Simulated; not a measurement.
```xyz
15

C    -2.0227   -1.4771    1.1247
O    -1.0010   -0.7336    0.5568
Zr    0.4188    0.3052   -0.2328
N     1.0292    1.8133    1.0128
N    -0.1723    1.1696   -1.9940
N     2.0591   -0.8532   -0.6403
H    -2.4867   -0.9321    1.9551
H    -1.6427   -2.4293    1.5131
H    -2.8017   -1.6980    0.3856
H     1.1709    2.7734    0.7316
H     1.1135    1.7583    2.0188
H    -1.0836    1.5612   -2.1894
H     0.3608    1.1555   -2.8523
H     3.0115   -0.6082   -0.4084
H     2.0469   -1.8048   -0.9814
```

Charge 0, multiplicity 1. Zr: def2 effective core potential.

**Question.** List the CAM-B3LYP/def2-TZVPP orbital energies in eV. (An estimate is asked.)

**Answer.** The calculation gave: Occupied: -521.89, -390.12, -390.12, -390.12, -279.84, -59.54, -36.21, -35.85, -35.85, -28.58, -23.91, -23.72, -23.72, -20.04, -14.29, -14.27, -14.27, -13.94, -13.92, -13.92, -11.48, -11.40, -11.40, -9.57, -9.57, -8.46, -8.46, -8.13. Lowest empty: 0.57, 1.24, 1.24, 1.41, 1.70, 1.70, 2.36, 2.55.
